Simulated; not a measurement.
```yaml
crystal:
  periodic: [false, false, false]
  atoms:
    - {symbol: Fe, position_ang: [0.841658, -0.066819, -0.193818]}
    - {symbol: Br, position_ang: [1.303104, 0.120006, 2.192792]}
    - {symbol: Br, position_ang: [0.208790, -0.208352, -2.541139]}
    - {symbol: Br, position_ang: [3.147159, -0.299386, -0.694723]}
    - {symbol: O, position_ang: [-1.123498, 0.096222, 0.250282]}
    - {symbol: C, position_ang: [-2.159364, -0.773165, -0.282294]}
    - {symbol: C, position_ang: [-3.378617, -0.477600, 0.575778]}
    - {symbol: C, position_ang: [-3.181461, 1.003110, 0.907147]}
    - {symbol: C, position_ang: [-1.688895, 1.060892, 1.177304]}
    - {symbol: H, position_ang: [-1.791427, -1.807345, -0.227075]}
    - {symbol: H, position_ang: [-2.303627, -0.510170, -1.342624]}
    - {symbol: H, position_ang: [-4.318747, -0.689621, 0.044871]}
    - {symbol: H, position_ang: [-3.362663, -1.079894, 1.500370]}
    - {symbol: H, position_ang: [-3.447549, 1.629720, 0.038124]}
    - {symbol: H, position_ang: [-3.772469, 1.344445, 1.770775]}
    - {symbol: H, position_ang: [-1.213128, 2.031917, 0.982288]}
    - {symbol: H, position_ang: [-1.425480, 0.745406, 2.199899]}
    - {symbol: O, position_ang: [0.914333, 2.000308, -0.268659]}
    - {symbol: C, position_ang: [0.293731, 2.795936, -1.310585]}
    - {symbol: C, position_ang: [0.617023, 4.227262, -0.926362]}
    - {symbol: C, position_ang: [2.037075, 4.072105, -0.381891]}
    - {symbol: C, position_ang: [1.933748, 2.788036, 0.423036]}
    - {symbol: H, position_ang: [-0.776632, 2.541497, -1.335483]}
    - {symbol: H, position_ang: [0.734205, 2.517257, -2.281178]}
    - {symbol: H, position_ang: [0.541743, 4.912996, -1.783842]}
    - {symbol: H, position_ang: [-0.064437, 4.586551, -0.135399]}
    - {symbol: H, position_ang: [2.750557, 3.948668, -1.213766]}
    - {symbol: H, position_ang: [2.371296, 4.919968, 0.234652]}
    - {symbol: H, position_ang: [2.855009, 2.191198, 0.458578]}
    - {symbol: H, position_ang: [1.574866, 2.955490, 1.450711]}
    - {symbol: O, position_ang: [0.612176, -2.141045, -0.094414]}
    - {symbol: C, position_ang: [0.615502, -2.870516, 1.161426]}
    - {symbol: C, position_ang: [0.559668, -4.327805, 0.746489]}
    - {symbol: C, position_ang: [1.455468, -4.313887, -0.491817]}
    - {symbol: C, position_ang: [1.036499, -3.025778, -1.180742]}
    - {symbol: H, position_ang: [-0.237639, -2.513369, 1.757194]}
    - {symbol: H, position_ang: [1.542309, -2.631352, 1.708001]}
    - {symbol: H, position_ang: [0.914318, -4.998318, 1.544358]}
    - {symbol: H, position_ang: [-0.470530, -4.622778, 0.479355]}
    - {symbol: H, position_ang: [2.515510, -4.256981, -0.191674]}
    - {symbol: H, position_ang: [1.328402, -5.191290, -1.143613]}
    - {symbol: H, position_ang: [1.842047, -2.525021, -1.733642]}
    - {symbol: H, position_ang: [0.170006, -3.158478, -1.848655]}
basis:
  gaussian: {orbitals: def2-SVP}
magnetization: {spin_polarized: false, initial_magnetization: 5}
hamiltonian: {xc: hf}
correlation: {method: sc_nevpt2, active_space: {window: {electrons: 5, orbitals: 5}, shells: [{species: Fe, l: d, shell: 3}], states: [{multiplicity: 6, weights: [1]}, {multiplicity: 4, weights: [1, 1, 1, 1, 1, 1, 1, 1, 1, 1, 1, 1]}, {multiplicity: 2, weights: [1, 1, 1, 1, 1, 1, 1, 1, 1]}]}}
scf: {omitted_lower_state_checks: [starts]}
```

```sh
$ dft run in.yaml --threads 2 --pin off --events-out ev --progress --plain --max-ram 22528MiB --backend cuda --devices 0, --max-vram 18GiB
```

Task: Does this run fit into the memory that it is given?

Result: No. It has 457 basis functions, and the program plans for 25 GiB where 22 GiB are given.

Timing: the run behind this (43 atoms in its input) lasted 30 s of wall time on one NVIDIA H100 GPU, with 2 threads of AMD EPYC 7R13. The host and GPU were shared with other jobs. The program was a development build.
